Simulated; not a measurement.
The numbers below are computed, except where a source is named.
Task: Ionisation ladder of lawrencium, from Lr88+ to Lr102+. Each ion is in the ground configuration listed by NIST, and IE = E(next ion) - E(this ion), with E = 0 for the bare nucleus. Level of theory: Dirac Kohn-Sham, BLYP, spin-unpolarised, spherical densities, finite nucleus; open shells fill j = l - 1/2 first; Fermi nuclear charge, rms radius 5.95 fm (estimated from 0.836 A^(1/3) + 0.57 fm) (a radial shooting solver on a logarithmic mesh with Libxc functionals).

species  configuration  IE, Delta-SCF (eV)  <r> HOMO (bohr)
Lr88+     [Ne] 3s2 3p3             13294.0            0.125
Lr89+     [Ne] 3s2 3p2             15417.6            0.107
Lr90+     [Ne] 3s2 3p1             15634.6            0.107
Lr91+         [Ne] 3s2             16105.4            0.115
Lr92+         [Ne] 3s1                   ?            0.115
Lr93+             [Ne]                   ?           0.0482
Lr94+     [He] 2s2 2p5                   ?           0.0480
Lr95+     [He] 2s2 2p4               33450           0.0478
Lr96+     [He] 2s2 2p3               33942           0.0476
Lr97+     [He] 2s2 2p2                   ?           0.0362
Lr98+     [He] 2s2 2p1               42461           0.0360
Lr99+         [He] 2s2               43358           0.0455
Lr100+        [He] 2s1               43838           0.0453
Lr101+            [He]              171222           0.0114
Lr102+             1s1              173166           0.0113

Estimate the withheld Delta-SCF values.

Result: Lr92+: 16297.6 eV (NIST 16200); Lr93+: 32469 eV (NIST 32400); Lr94+: 32959 eV (NIST 32900); Lr97+: 41809 eV (NIST 41600).

Beside tabulated values, note that spin-unpolarised runs miss the spin-polarisation part of the exchange energy of open shells.

Cost: 15 timed runs behind this took 0.02 to 0.05 s of wall time each (median 0.04 s), on one thread (processor not recorded).
